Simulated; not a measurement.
Values are calculated unless marked as measured or tabulated.
Pa IV, 88 electrons, occupied as [Rn] 5f2.

Code: a radial shooting solver on a logarithmic mesh with Libxc functionals. Model: scalar-relativistic Kohn-Sham, r2SCAN, spin-unpolarised, spherical densities, finite nucleus; meta-GGA in the generalised Kohn-Sham scheme; Fermi nuclear charge, rms radius 5.6995 fm.

Energy parts (eV):
| part | energy |
|---|---|
| total | -739945.41 |
| kinetic | 865340.30 |
| electron-nucleus | -1866771.23 |
| Hartree | 274067.91 |
| exchange-correlation | -12582.40 |

Orbitals (lengths in bohr, moments of r in powers of bohr):
1s: occ. 2; eigenvalue (eV) -113039.7; <r^2> 0.0002702; <r> 0.01388; <r^4> 2.079e-07
2s: occ. 2; eigenvalue (eV) -21102.16; <r^2> 0.004040; <r> 0.05826; <r^4> 0.00002861
2p: occ. 6; eigenvalue (eV) -17607.60; <r^2> 0.003592; <r> 0.05413; <r^4> 0.00002577
3s: occ. 2; eigenvalue (eV) -5338.585; <r^2> 0.02584; <r> 0.1502; <r^4> 0.001008
3p: occ. 6; eigenvalue (eV) -4362.028; <r^2> 0.02761; <r> 0.1542; <r^4> 0.001194
3d: occ. 10; eigenvalue (eV) -3496.072; <r^2> 0.02300; <r> 0.1403; <r^4> 0.0009232
4s: occ. 2; eigenvalue (eV) -1375.208; <r^2> 0.1197; <r> 0.3258; <r^4> 0.02050
4p: occ. 6; eigenvalue (eV) -1054.855; <r^2> 0.1392; <r> 0.3502; <r^4> 0.02829
4d: occ. 10; eigenvalue (eV) -725.0629; <r^2> 0.1525; <r> 0.3640; <r^4> 0.03588
4f: occ. 14; eigenvalue (eV) -374.2753; <r^2> 0.1540; <r> 0.3623; <r^4> 0.04265
5s: occ. 2; eigenvalue (eV) -320.9402; <r^2> 0.5226; <r> 0.6840; <r^4> 0.3833
5p: occ. 6; eigenvalue (eV) -222.8757; <r^2> 0.6630; <r> 0.7688; <r^4> 0.6294
5d: occ. 10; eigenvalue (eV) -117.0229; <r^2> 0.9353; <r> 0.9071; <r^4> 1.333
6s: occ. 2; eigenvalue (eV) -68.7836; <r^2> 2.551; <r> 1.512; <r^4> 9.260
6p: occ. 6; eigenvalue (eV) -44.8364; <r^2> 3.708; <r> 1.821; <r^4> 19.89
5f: occ. 2; eigenvalue (eV) -23.6729; <r^2> 2.660; <r> 1.481; <r^4> 14.22

The highest occupied level is 5f at -23.673 eV. Summed over all electrons, <r^2> = 52.28 bohr^2, which gives a Langevin (diamagnetic) susceptibility term of -41.4 x 10^-6 cm^3/mol. The density falls to 0.001 e/bohr^3 at r = 3.62 bohr. The electron density at the nucleus is 6.295e+06 e/bohr^3 (large components only). For comparison, the ionisation energy in NIST's Atomic Spectra Database is 30.9 eV (semi-empirical). In exact Kohn-Sham theory the highest level is minus the ionisation energy, but local and semilocal functionals leave it too shallow, through self-interaction and a potential that decays too fast; potentials with the right tail come closer.

Beside tabulated values, note that spin-unpolarised runs miss the spin-polarisation part of the exchange energy of open shells, and scalar-relativistic runs lack spin-orbit coupling.

The calculation behind this took 0.14 s of wall time on one thread (processor not recorded).
